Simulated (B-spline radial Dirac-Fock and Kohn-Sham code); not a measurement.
These are calculated numbers from a radial B-spline solver; the model is multi-electron Dirac-Fock with separately optimised hole states, Breit and Lamb-shift corrections added in first order. Free neutral atoms.

Task: Order these X-ray lines by photon energy, lowest first.
A. Lr Lγ6
B. Sb Kβ2'
C. Cf Lγ1
D. Cd Kβ1
E. Ru Kβ3
F. Np Lγ4

Result: E (21630.9 eV), F (22216.4 eV), C (24111.9 eV), D (26090.9 eV), A (28923.2 eV), B (30383.4 eV).
